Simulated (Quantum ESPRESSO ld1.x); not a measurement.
Ac IV, configuration [Hg] 6p5 5f1 (not the ground configuration). Calculated with ld1.x of Quantum ESPRESSO 7.5: Dirac Kohn-Sham, Wu-Cohen GGA, spin-unpolarised, spherical densities, point nucleus; open shells are shared between the two j in proportion to 2j + 1.

Unscreened Slater integrals over Kohn-Sham orbitals (eV). Large and small components are both included. Empty in this configuration: 6f5/2, 6f7/2, 7p1/2, 7p3/2.

\begin{tabular}{lr}
integral & value \\ \hline
F0(6f7/2,6f7/2) & 4.4933 \\
F2(6f7/2,6f7/2) & 2.3758 \\
F4(6f7/2,6f7/2) & 1.6136 \\
F6(6f7/2,6f7/2) & 1.2088 \\
F0(6f7/2,6f5/2) & 4.5134 \\
F2(6f7/2,6f5/2) & 2.3891 \\
F4(6f7/2,6f5/2) & 1.6221 \\
G2(6f7/2,6f5/2) & 2.3882 \\
G4(6f7/2,6f5/2) & 1.6218 \\
G6(6f7/2,6f5/2) & 1.2146 \\
F0(6f7/2,7p3/2) & 4.9389 \\
F2(6f7/2,7p3/2) & 2.5434 \\
G2(6f7/2,7p3/2) & 2.3497 \\
G4(6f7/2,7p3/2) & 1.6262 \\
F0(6f7/2,7p1/2) & 5.0741 \\
G4(6f7/2,7p1/2) & 1.4914 \\
F0(6f7/2,5f7/2) & 5.8870 \\
F2(6f7/2,5f7/2) & 1.2964 \\
F4(6f7/2,5f7/2) & 0.60627 \\
F6(6f7/2,5f7/2) & 0.38976 \\
G0(6f7/2,5f7/2) & 0.48316 \\
G2(6f7/2,5f7/2) & 0.53402 \\
G4(6f7/2,5f7/2) & 0.40694 \\
G6(6f7/2,5f7/2) & 0.31474 \\
F0(6f5/2,6f5/2) & 4.5341 \\
F2(6f5/2,6f5/2) & 2.4033 \\
F4(6f5/2,6f5/2) & 1.6316 \\
F0(6f5/2,7p3/2) & 4.9682 \\
F2(6f5/2,7p3/2) & 2.5749 \\
G2(6f5/2,7p3/2) & 2.3918 \\
G4(6f5/2,7p3/2) & 1.6564 \\
F0(6f5/2,7p1/2) & 5.1069 \\
G2(6f5/2,7p1/2) & 2.2242 \\
F0(6f5/2,5f7/2) & 5.9209 \\
F2(6f5/2,5f7/2) & 1.3046 \\
F4(6f5/2,5f7/2) & 0.60677 \\
G2(6f5/2,5f7/2) & 0.52392 \\
G4(6f5/2,5f7/2) & 0.40126 \\
G6(6f5/2,5f7/2) & 0.31081 \\
F0(7p3/2,7p3/2) & 5.6027 \\
F2(7p3/2,7p3/2) & 3.1063 \\
F0(7p3/2,7p1/2) & 5.8232 \\
G2(7p3/2,7p1/2) & 3.0929 \\
F0(7p3/2,5f7/2) & 7.0038 \\
F2(7p3/2,5f7/2) & 1.8774 \\
G2(7p3/2,5f7/2) & 0.57547 \\
G4(7p3/2,5f7/2) & 0.52451 \\
F0(7p1/2,7p1/2) & 6.0909 \\
F0(7p1/2,5f7/2) & 7.5286 \\
G4(7p1/2,5f7/2) & 0.64743 \\
F0(5f7/2,5f7/2) & 14.148 \\
F2(5f7/2,5f7/2) & 6.8735 \\
F4(5f7/2,5f7/2) & 4.3993 \\
F6(5f7/2,5f7/2) & 3.1945 \\
\end{tabular}

Timing: the run behind this took 2.8 s on one thread (processor not recorded).
